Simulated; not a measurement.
C₂₁H₁₅N₃⁺, that is 2,4,6-triphenyltriazine with one electron fewer. Total charge 1; doublet. Geometry r2SCAN-D4/def2-SVP, that of the neutral singlet; atoms count from 1.

Cartesian coordinates in Å:
```
C 0.916 3.857 3.950
C 1.951 3.003 3.551
C 1.725 2.041 2.567
C 0.457 1.924 1.970
C 0.215 0.904 0.926
N 1.236 0.111 0.574
C 0.971 -0.797 -0.376
C 2.067 -1.697 -0.800
C 3.341 -1.588 -0.215
C 4.372 -2.436 -0.616
C 4.144 -3.401 -1.604
C 2.878 -3.515 -2.190
C 1.844 -2.668 -1.792
N -0.224 -0.942 -0.965
C -1.186 -0.107 -0.550
C -2.524 -0.227 -1.171
C -3.570 0.624 -0.772
C -4.830 0.509 -1.358
C -5.060 -0.456 -2.346
C -4.023 -1.306 -2.746
C -2.761 -1.194 -2.163
N -1.012 0.832 0.391
C -0.579 2.785 2.375
C -0.348 3.745 3.360
H 1.095 4.611 4.722
H 2.939 3.089 4.011
H 2.520 1.367 2.243
H 3.500 -0.829 0.554
H 5.361 -2.346 -0.157
H 4.954 -4.066 -1.918
H 2.698 -4.268 -2.962
H 0.850 -2.742 -2.237
H -3.372 1.370 0.000
H -5.640 1.174 -1.044
H -6.049 -0.545 -2.805
H -4.201 -2.060 -3.518
H -1.940 -1.848 -2.463
H -1.558 2.682 1.903
H -1.158 4.411 3.670
```

Single mean-field runs in def2-TZVP are fitted with def2-universal-jkfit.

Question: Estimate the Mulliken populations of the heavy atoms from the PBE0/def2-TZVP orbitals of the program.

Answer: 
| atom | charge (e) | spin (α − β) |
| --- | --- | --- |
| C1 | -0.08 | 0.08 |
| C2 | -0.09 | -0.03 |
| C3 | -0.18 | 0.07 |
| C4 | 0.07 | 0.10 |
| C5 | 0.31 | -0.07 |
| N6 | -0.21 | 0.27 |
| C7 | 0.31 | -0.07 |
| C8 | 0.07 | 0.10 |
| C9 | -0.18 | 0.07 |
| C10 | -0.09 | -0.03 |
| C11 | -0.08 | 0.08 |
| C12 | -0.07 | 0.07 |
| C13 | -0.20 | -0.04 |
| N14 | -0.26 | 0.05 |
| C15 | 0.31 | -0.05 |
| C16 | 0.09 | 0.15 |
| C17 | -0.19 | 0.02 |
| C18 | -0.08 | 0.00 |
| C19 | -0.06 | 0.15 |
| C20 | -0.08 | 0.00 |
| C21 | -0.19 | 0.02 |
| N22 | -0.26 | 0.05 |
| C23 | -0.20 | -0.04 |
| C24 | -0.07 | 0.07 |
Mulliken values depend strongly on the basis.

Question: Where does the spin sit?

Answer: Summed by element: C 0.65, N 0.37, H -0.03, of 1 unpaired in all. Largest on single atoms: N6 0.27, C16 0.15, C19 0.15.

Question: And the Mayer bond orders between heavy atoms (over 0.3)?

Answer: C1–C2 1.40 (1.40 Å); C1–C24 1.32 (1.40 Å); C2–C3 1.45 (1.39 Å); C3–C4 1.31 (1.41 Å); C4–C5 0.98 (1.48 Å); C4–C23 1.37 (1.41 Å); C5–N6 1.37 (1.34 Å); C5–N22 1.45 (1.34 Å); N6–C7 1.37 (1.34 Å); C7–C8 0.98 (1.48 Å); C7–N14 1.45 (1.34 Å); C8–C9 1.31 (1.41 Å); C8–C13 1.37 (1.41 Å); C9–C10 1.45 (1.39 Å); C10–C11 1.40 (1.40 Å); C11–C12 1.32 (1.40 Å); C12–C13 1.46 (1.39 Å); N14–C15 1.41 (1.34 Å); C15–C16 0.98 (1.48 Å); C15–N22 1.41 (1.34 Å); C16–C17 1.32 (1.41 Å); C16–C21 1.32 (1.41 Å); C17–C18 1.49 (1.39 Å); C18–C19 1.34 (1.40 Å); C19–C20 1.34 (1.40 Å); C20–C21 1.49 (1.39 Å); C23–C24 1.46 (1.39 Å).
